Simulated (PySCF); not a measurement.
# Radial density of Fr (francium, neutral)

UHF, [Rn] 7s1, 2S determinant. All numbers are calculated (PySCF 2.14, the spin-free X2C one-electron Hamiltonian (Gaussian nucleus), in ANO-RCC-VTZP (9s8p5d3f2g, 97 functions)).

| r (bohr) | 4πr²ρ (e/bohr) | 4πr²(ρα − ρβ) |
| --- | --- | --- |
| 0.0187 | 108.0 | -0.0005 |
| 0.0315 | 142.8 | 0.0005 |
| 0.0529 | 162.1 | 0.0008 |
| 0.0891 | 133.8 | 0.0007 |
| 0.150 | 148.2 | 0.0007 |
| 0.252 | 96.92 | 0.0039 |
| 0.424 | 81.95 | 0.0009 |
| 0.713 | 32.76 | 0.0016 |
| 1.20 | 13.94 | 0.0250 |
| 2.02 | 5.395 | -0.0275 |
| 3.39 | 1.023 | 0.1248 |
| 5.71 | 0.2112 | 0.1988 |
| 9.60 | 0.03912 | 0.0391 |
| 16.1 | 0.0004343 | 0.0004 |

Densities and radii are taken from the X2C orbitals without a picture-change correction, which distorts them close to the nucleus.

Spin-orbit coupling, which splits the p, d and f shells strongly at this Z, is absent.

Where is the radial spin density 4πr²(ρα − ρβ) most negative, and why is it negative at all?

Around r = 2.02 bohr, down to -0.0275 e/bohr: exchange with the open shell polarises the paired shells in an unrestricted calculation.
